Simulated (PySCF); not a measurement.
## Telling isomers of C5H10OSi apart by NMR

In vacuum, averaged over atoms made equivalent by symmetry, fast rotation or ring inversion, relativity neglected, a single conformation. Coordinates at the GFN2-xTB level; shielding tensors at PBE0/pcSseg-1 (GIAO); PySCF 2.14.

Chemical shifts δ = σref − σ; ¹H and ¹³C against TMS, all at this level. Where no couplings were computed, multiplicities follow the n + 1 count of equivalent neighbours, and m marks all less simple cases (inequivalent or close neighbours, rings, F or P nearby). Shifts are as computed. Against solution values, carbons near 30 ppm lie about +3 ppm off and those near 130 ppm about +5 ppm. Of 1211 compounds with measured shifts, 218 miss one by over three times the rms of a fit or turn the order of signals round; such compounds aren't used in these exercises. OH and NH positions are gas-phase values without hydrogen bonding to other molecules.

(1) Tabulate the signals of `C=C/C=C\[SiH2]OC`, `CC1=CC[Si@]1(C)O`, `[SiH3]OC[C@]12C[C@H]1C2`, `C=CO/C([SiH3])=C/C` and their relative energies.

(2) What is the quickest way to tell C=C/C=C\[SiH2]OC from C=CO/C([SiH3])=C/C?

(3) What is the quickest way to tell [SiH3]OC[C@]12C[C@H]1C2 from C=CO/C([SiH3])=C/C?

(4) What is the quickest way to tell C=C/C=C\[SiH2]OC from CC1=CC[Si@]1(C)O?

## Answers

(1) 
```json
{"SMILES": "C=C/C=C\\[SiH2]OC", "carbon types": "3×CH 1×CH2 1×CH3", "δC": "160.1, 146.1, 132.6, 129.7, 52.8", "δH": "7.27 (m, 1H), 7.22 (m, 1H), 5.75 (m, 1H), 5.74 (m, 1H), 5.66 (m, 1H), 5.13 (d, 2H), 3.71 (s, 3H)", "E rel. (kcal/mol)": "33.0"}
{"SMILES": "CC1=CC[Si@]1(C)O", "carbon types": "1×C 1×CH 1×CH2 2×CH3", "δC": "163.0, 151.2, 30.0, 21.1, -2.0", "δH": "7.04 (m, 1H), 1.78 (s, 3H), 1.74 (m, 1H), 1.70 (m, 1H), 1.64 (br s, 1H), 0.31 (s, 3H)", "E rel. (kcal/mol)": "0.0"}
{"SMILES": "[SiH3]OC[C@]12C[C@H]1C2", "carbon types": "1×C 1×CH 3×CH2", "δC": "69.8, 34.1, 14.5, 4.6", "δH": "4.97 (s, 3H), 4.24 (s, 2H), 1.61 (m, 1H), 1.23 (m, 2H), 0.54 (m, 2H)", "E rel. (kcal/mol)": "59.0"}
{"SMILES": "C=CO/C([SiH3])=C/C", "carbon types": "1×C 2×CH 1×CH2 1×CH3", "δC": "159.0, 155.8, 121.9, 98.3, 18.1", "δH": "6.54 (m, 1H), 5.63 (q, 1H), 4.89 (m, 1H), 4.50 (m, 1H), 4.27 (s, 3H), 1.84 (d, 3H)", "E rel. (kcal/mol)": "62.4"}
```

Energies are electronic energies at PBE0/pcSseg-1 on these geometries, without zero-point or thermal terms, each for the one conformer computed, which needn't be the lowest.

(2) Both give the same number of carbon signals, but DEPT or the intensities differ. The first has a methyl carbon bonded to O (CH3) at 52.8 ppm, the second an alkene carbon bearing oxygen (C) at 159.0 ppm. Their most deshielded carbons lie at 160.1 and 159.0 ppm. In the proton spectra the most deshielded non-exchanging signals are 7.27 (m, 1H) and 6.54 (m, 1H).

(3) Count the carbon signals: 4 against 5. The first has a three-membered-ring carbon (CH2) at 34.1 ppm, the second an alkene carbon bearing oxygen (C) at 159.0 ppm. Their most deshielded carbons lie at 69.8 and 159.0 ppm. In the proton spectra the most deshielded non-exchanging signals are 4.97 (s, 3H) and 6.54 (m, 1H).

(4) Both give the same number of carbon signals, but DEPT or the intensities differ. The first has a terminal =CH2 carbon at 129.7 ppm, the second a fully substituted alkene carbon (C) at 163.0 ppm. Their most deshielded carbons lie at 160.1 and 163.0 ppm.

Timing: 4 timed runs behind this (PBE0/pcSseg-1 NMR shielding; inputs of 17 atoms) took 24 to 46 s of wall time each, on one thread of Arm Neoverse N1 or Arm Neoverse V1 (where recorded). Some hosts were shared with other jobs.
